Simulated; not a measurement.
Reactions of C₂H₈BGa (`CB[CH2][GaH2]`).

Gas-phase electronic energies from the program, PBE0-D4/def2-TZVP geometries. CCSD(T)/CBS adds triple-zeta CCSD(T) − MP2 to the extrapolated MP2 energy (def2 sets, frozen cores). This one scheme is used for every species. Functionals use def2-TZVPP. B3LYP here is the variant with VWN-RPA as its local correlation; programs differ in this. For Br, Ga outer-core shells are correlated without core-valence functions, which leaves a few kJ/mol of doubt a bond. Scalar relativity is left out up to krypton. Each species was taken in one conformer, which may not be the lowest. Close contacts that the SMILES don't draw, and that count in the energies: Br···B 2.47 Å in `CBCBr`.

| reaction | B3LYP-D4 (kJ/mol) | PBE0-D4 (kJ/mol) | B2PLYP (kJ/mol) |
| --- | --- | --- | --- |
| `CB[CH2][GaH2]` + `CC(N)O` → `CBC(C)N` + `O[CH2][GaH2]` | 111 | 115 | 114 |
| `CB[CH2][GaH2]` + `OC=S` → `CBC=S` + `O[CH2][GaH2]` | 116 | 119 | 115 |
| `CB[CH2][GaH2]` + CH₃SH → `C[S][GaH2]` + `CBC` | -83 | -82 | -83 |
| `CB[CH2][GaH2]` + H₂O → `[OH][GaH2]` + `CBC` | -54 | -45 | -60 |
| `CB[CH2][GaH2]` + H₂S → `CBS` + `[CH3][GaH2]` | -61 | -63 | -65 |
| `CB[CH2][GaH2]` + `OCO` → `CBOCO` + `[CH3][GaH2]` | -109 | -101 | -112 |
| `CB[CH2][GaH2]` + `O=CCO` → `COCC=O` + `B[CH2][GaH2]` | 101 | 109 | 101 |
| `CB[CH2][GaH2]` + NH₃ → `[NH2][GaH2]` + `CBC` | -36 | -30 | -40 |
| `CB[CH2][GaH2]` + H₂ → `[CH3][GaH2]` + `BC` | 20 | 23 | 13 |
| `CB[CH2][GaH2]` + `C=N[SiH](O)Br` → `C=N[SiH](O)[GaH2]` + `CBCBr` | 166 | 167 | 172 |

Task: Give the CCSD(T)/CBS values in the same order. (Estimate.)

Result: Computed: 115, 112, -79, -45, -59, -104, 105, -33, 22, 176 kJ/mol.

Largest T1 diagnostic: 0.019, for `CBC=S`.

Wall times of runs on species here (2 to 15 atoms): PBE0-D4/def2-TZVPP single point (26 runs), 0.05 to 6.5 s each on 2 to 4 threads; PBE0-D4/def2-TZVP vibrational analysis (20 runs), 0.15 s to 2.2 min each on 2 to 4 threads, plus one NVIDIA H100 GPU for one of the runs. They ran on various AMD EPYC, Arm Neoverse and Intel Xeon processors (where recorded). Some hosts and some GPUs were shared, and the program was a development build.
